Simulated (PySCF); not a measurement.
Coordinates in bohr (charge 0 multiplicity 5):
```
Es    0.1502    0.0000   -0.1376
O    -2.5658    0.0000    1.9291
H     3.2395    0.0000    2.0110
```

These are results of UPBE0 in PySCF with Es Stuttgart RSC 1997 with ECP60, O def2-SVP, H def2-SVP; scalar-relativistic core potentials, no spin–orbit coupling; density-fitted integrals, not measurements.

This geometry of HEsO is a stationary point at this level.

What is the point group?

Cs.

Is it a minimum?

Yes: all harmonic wavenumbers are real.

Give the atomic charges and bond orders.


| atom | Mulliken | Löwdin | polar tensor | spin (Mulliken) | Mayer order to Es1 |
| --- | --- | --- | --- | --- | --- |
| Es1 | 0.86 | 0.36 | 1.42 | 3.89 | – |
| O2 | -0.52 | -0.13 | -0.97 | 0.14 | 2.19 |
| H3 | -0.34 | -0.23 | -0.44 | -0.03 | 0.88 |

Give the ideal-gas entropy at 298.15 K and 1 bar by parts.

translation 178.6, rotation 86.6, vibration 4.8, spin 13.4; total 283.3 J/(mol K).

Other isomers or separated fragments may lie lower. Other spin states or occupations of the open shell can lie lower. The pruned grid is coarse for the open f shell: energies are uncertain by about 2 kJ/mol and soft modes are noisy. No spin–orbit coupling is included, which matters more the heavier the element.

Cost: the PySCF run behind this (3 atoms in its input) took 79 s of wall time on 4 threads (processor not recorded).
